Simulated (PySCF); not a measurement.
Molfile (atoms numbered from 1):
```
C5H13NO2Si2
     RDKit          3D

 23 22  0  0  0  0  0  0  0  0999 V2000
    2.3841    1.7541   -1.5942 C   0  0  0  0  0  0  0  0  0  0  0  0
    1.7896    0.6911   -0.8233 N   0  0  0  0  0  0  0  0  0  0  0  0
    2.2720    0.2982    0.3735 C   0  0  0  0  0  0  0  0  0  0  0  0
    3.2580    0.7797    0.8873 O   0  0  0  0  0  0  0  0  0  0  0  0
    1.4839   -0.8445    1.0199 C   0  0  0  0  0  0  0  0  0  0  0  0
    0.0601   -0.8999    0.5795 C   0  0  0  0  0  0  0  0  0  0  0  0
   -0.4957   -1.8843   -0.1196 C   0  0  0  0  0  0  0  0  0  0  0  0
   -2.2778   -1.8789   -0.7220 Si  0  0  0  0  0  4  0  0  0  0  0  0
   -2.8518   -0.3631   -0.6567 O   0  0  0  0  0  0  0  0  0  0  0  0
   -2.9442    1.2416   -0.4782 Si  0  0  0  0  0  4  0  0  0  0  0  0
    2.6827    1.3944   -2.5806 H   0  0  0  0  0  0  0  0  0  0  0  0
    1.6856    2.5852   -1.7128 H   0  0  0  0  0  0  0  0  0  0  0  0
    3.2640    2.0977   -1.0523 H   0  0  0  0  0  0  0  0  0  0  0  0
    0.9522    0.2542   -1.1782 H   0  0  0  0  0  0  0  0  0  0  0  0
    1.5496   -0.6988    2.1007 H   0  0  0  0  0  0  0  0  0  0  0  0
    2.0019   -1.7759    0.7748 H   0  0  0  0  0  0  0  0  0  0  0  0
   -0.5373   -0.0355    0.8470 H   0  0  0  0  0  0  0  0  0  0  0  0
    0.1176   -2.7435   -0.3675 H   0  0  0  0  0  0  0  0  0  0  0  0
   -3.1609   -2.6714    0.1316 H   0  0  0  0  0  0  0  0  0  0  0  0
   -2.3338   -2.2594   -2.1354 H   0  0  0  0  0  0  0  0  0  0  0  0
   -4.2055    1.6241   -1.1034 H   0  0  0  0  0  0  0  0  0  0  0  0
   -2.9101    1.5270    0.9552 H   0  0  0  0  0  0  0  0  0  0  0  0
   -1.7888    1.8347   -1.1583 H   0  0  0  0  0  0  0  0  0  0  0  0
  1  2  1  0
  2  3  1  0
  3  4  2  0
  3  5  1  0
  5  6  1  0
  6  7  2  0
  7  8  1  0
  8  9  1  0
  9 10  1  0
  1 11  1  0
  1 12  1  0
  1 13  1  0
  2 14  1  0
  5 15  1  0
  5 16  1  0
  6 17  1  0
  7 18  1  0
  8 19  1  0
  8 20  1  0
 10 21  1  0
 10 22  1  0
 10 23  1  0
M  END
```

Level of theory: shieldings: GIAO PBE0/pcSseg-1, geometry from GFN2-xTB, in PySCF 2.14.0 with density-fitted response routines (one averaged value for each set of equivalent atoms, one conformer, relativity neglected, isolated molecule).

List the cross peaks expected in HSQC, COSY and HMBC spectra.

Results:



HSQC (one-bond C–H):
```
                δH          δC
        6.58 (H17)  154.6 (C6)
        5.94 (H18)  138.9 (C7)
    3.18 (H15/H16)   49.3 (C5)
3.10 (H11/H12/H13)   26.4 (C1)
```

COSY cross peaks (H two or three bonds apart, from the bond graph; peaks can be absent where the dihedral angle is near 90°):
```
        δH                  δH
6.58 (H17)          5.94 (H18)
6.58 (H17)      3.18 (H15/H16)
5.94 (H18)      5.32 (H19/H20)
5.16 (H14)  3.10 (H11/H12/H13)
```

HMBC (two and three bonds, from the bond graph):
```
                δH                                  δC
        6.58 (H17)   167.9 (C3), 138.9 (C7), 49.3 (C5)
        5.94 (H18)               154.6 (C6), 49.3 (C5)
    5.32 (H19/H20)              154.6 (C6), 138.9 (C7)
        5.16 (H14)    167.9 (C3), 49.3 (C5), 26.4 (C1)
    3.18 (H15/H16)  167.9 (C3), 154.6 (C6), 138.9 (C7)
3.10 (H11/H12/H13)                          167.9 (C3)
```

Referencing at the same level of theory: ¹H (31.72 ppm), ¹³C (186.93 ppm) vs TMS.

Short H···H contacts in this conformer between protons four or more bonds apart (candidates for NOE cross peaks, intensity ∝ r⁻⁶): H16···H18 2.41 Å.

OH/NH shifts are gas-phase values; hydrogen bonding in solution moves them, usually downfield. Shifts are as computed. Against solution values, carbons near 30 ppm lie about +3 ppm off and those near 130 ppm about +5 ppm. Of 1309 compounds with measured shifts, 239 miss one by over three times the rms of a fit or turn the order of signals round; such compounds aren't used in these exercises. Hydrogen bonding in solution deshields acid and N–H amide carbonyl carbons by as much as 10 ppm beyond these values.

The PBE0/pcSseg-1 NMR shielding run behind this (23 atoms in its input) took 2 min (wall time) on one thread of Arm Neoverse N1, with a peak memory of 1.1 GiB. The host was shared with other jobs.
